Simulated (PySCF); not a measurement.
# Radial density of At²⁺ (astatine, charge +2)

UHF, [Xe] 4f14 5d10 6s2 6p3, high-spin 4S determinant. All numbers are calculated (PySCF 2.14, scalar relativity by spin-free X2C-1e, in ANO-RCC-VTZP).

```json
{"r (bohr)": "0.0186", "4πr²ρ (e/bohr)": "105.0", "4πr²(ρα − ρβ)": "0.0275"}
{"r (bohr)": "0.0313", "4πr²ρ (e/bohr)": "134.4", "4πr²(ρα − ρβ)": "0.0439"}
{"r (bohr)": "0.0527", "4πr²ρ (e/bohr)": "159.5", "4πr²(ρα − ρβ)": "0.0032"}
{"r (bohr)": "0.0887", "4πr²ρ (e/bohr)": "127.8", "4πr²(ρα − ρβ)": "0.0106"}
{"r (bohr)": "0.149", "4πr²ρ (e/bohr)": "147.2", "4πr²(ρα − ρβ)": "0.0446"}
{"r (bohr)": "0.251", "4πr²ρ (e/bohr)": "89.78", "4πr²(ρα − ρβ)": "0.0721"}
{"r (bohr)": "0.422", "4πr²ρ (e/bohr)": "85.24", "4πr²(ρα − ρβ)": "-0.0032"}
{"r (bohr)": "0.710", "4πr²ρ (e/bohr)": "30.94", "4πr²(ρα − ρβ)": "0.3382"}
{"r (bohr)": "1.19", "4πr²ρ (e/bohr)": "15.10", "4πr²(ρα − ρβ)": "0.0405"}
{"r (bohr)": "2.01", "4πr²ρ (e/bohr)": "4.111", "4πr²(ρα − ρβ)": "1.7799"}
{"r (bohr)": "3.38", "4πr²ρ (e/bohr)": "0.6472", "4πr²(ρα − ρβ)": "0.5242"}
{"r (bohr)": "5.68", "4πr²ρ (e/bohr)": "0.008758", "4πr²(ρα − ρβ)": "0.0086"}
{"r (bohr)": "9.55", "4πr²ρ (e/bohr)": "0.0002863", "4πr²(ρα − ρβ)": "0.0003"}
```

Densities and radii are taken from the X2C orbitals without a picture-change correction, which distorts them close to the nucleus.

Spin-orbit coupling, which splits the p, d and f shells strongly at this Z, is absent. Spin-orbit coupling is strong in this species (close to jj coupling), so the high-spin LS determinant is a model state, not a physical level.

Q: Where is the radial spin density 4πr²(ρα − ρβ) most negative, and why is it negative at all?

A: Around r = 0.422 bohr, down to -0.0032 e/bohr: exchange with the open shell polarises the paired shells in an unrestricted calculation.
